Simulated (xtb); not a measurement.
xtb input (GFN2-xTB):

```bash
xtb mol.xyz --gfn 2 --ohess tight --chrg -1 --uhf 0
```
mol.xyz:
```
6

S     -0.22150200     1.85901466    -0.10469056
B     -0.05825595     0.18074086     0.01248150
S      1.73022282    -0.64043868    -0.11648688
S     -1.44708087    -1.04939421     0.24290372
H      1.41991990    -1.90141844    -0.01380810
H     -0.84209687    -2.19473224     0.27395550
```

End of the output:

```
       3    192.03    -0.65837 ( 99.54%)    -0.65781 (  0.46%)    -0.65837
       4    231.88    -0.55585 ( 99.78%)    -0.60196 (  0.22%)    -0.55595
   ------------------------------------------------------------------------

   temp. (K)  partition function   enthalpy   heat capacity  entropy
                                   cal/mol     cal/K/mol   cal/K/mol   J/K/mol
 298.15  VIB   31.4                 2266.404     13.125     13.910
         ROT  0.115E+06              888.752      2.981     26.146
         INT  0.363E+07             3155.157     16.106     40.056
         TR   0.110E+28             1481.254      4.968     39.957
         TOT                        4636.4105    21.0745    80.0130   334.7743

       T/K    H(0)-H(T)+PV         H(T)/Eh          T*S/Eh         G(T)/Eh
   ------------------------------------------------------------------------
    298.15    0.738859E-02    0.283864E-01    0.380167E-01   -0.963035E-02
   ------------------------------------------------------------------------

         :::::::::::::::::::::::::::::::::::::::::::::::::::::
         ::                  THERMODYNAMIC                  ::
         :::::::::::::::::::::::::::::::::::::::::::::::::::::
         :: total free energy         -12.303106230793 Eh   ::
         ::.................................................::
         :: total energy              -12.293475880662 Eh   ::
         :: zero point energy           0.020997807374 Eh   ::
         :: G(RRHO) w/o ZPVE           -0.030628157505 Eh   ::
         :: G(RRHO) contrib.           -0.009630350131 Eh   ::
         :::::::::::::::::::::::::::::::::::::::::::::::::::::

optimized geometry written to: xtbopt.xyz

           -------------------------------------------------
          | TOTAL ENERGY              -12.293475880662 Eh   |
          | TOTAL ENTHALPY            -12.265089482777 Eh   |
          | TOTAL FREE ENERGY         -12.303106230793 Eh   |
          | GRADIENT NORM               0.000205983469 Eh/α |
          | HOMO-LUMO GAP               3.236392974034 eV   |
           -------------------------------------------------

------------------------------------------------------------------------
Note: The following floating-point exceptions are signalling: IEEE_DENORMAL
normal termination of xtb
------------------------------------------------------------------------
 total:
 SCF:
 ANC optimizer:
 analytical hessian:
```
